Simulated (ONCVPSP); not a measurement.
## Building the ONCV potential for Ac (PBE, scalar-relativistic).

```
Element                 : Ac (Z = 89)
Generator               : ONCVPSP 4.0.1
Type                    : optimised norm-conserving Vanderbilt (ONCV)
Functional              : PBE
Relativity              : scalar-relativistic
Frozen core             : [Xe] 4f14 5d10
Valence charge          : 11
Reference configuration : 6s2 6p6 6d1 7s1.5 7p0.5
Partial waves           : 6s+7s: rc 3.00 bohr, ncon 4, nbas 7, qcut 4.4 1/bohr, 2 projectors; 6p+7p: rc 2.80 bohr, ncon 4, nbas 9, qcut 5.6 1/bohr, 2 projectors; 6d: rc 4.00 bohr, ncon 3, nbas 8, qcut 4 1/bohr, 3 projectors, debl 2.4 Ha; f scattering state at 0.05 Ha: rc 3.60 bohr, ncon 3, nbas 8, qcut 3.5 1/bohr, 2 projectors, debl 0.4 Ha
Local potential         : polynomial inside 2.20 bohr (lpopt 4, dvloc0 -1 Ha)
Core correction         : Teter function, fcfact 2.5, rcfact 1.75
```

In the f channel the program set the typed energies aside and used -0.021, 0.379 Ha.

What the tests gave:

```
Cutoffs needed             : 8.4 Ha and 11 Ha (the cutoffs (Ha) at which the residual kinetic energy of the hardest occupied pseudo-wave falls to 1 and 0.1 mHa per electron)
Ghost test                 : no bound ghost flagged; no localised positive-energy state flagged
Largest excitation error   : -44 meV (all-electron minus pseudo) for 6s2 6p6 6d1 7s0 7p0, out of 4 test configurations
rms error of d²Exc/dni dnj : 3.63 mHa without and 1.45 mHa with the model core
```

Generation and tests took about 6.5 s on one core of a shared server CPU.
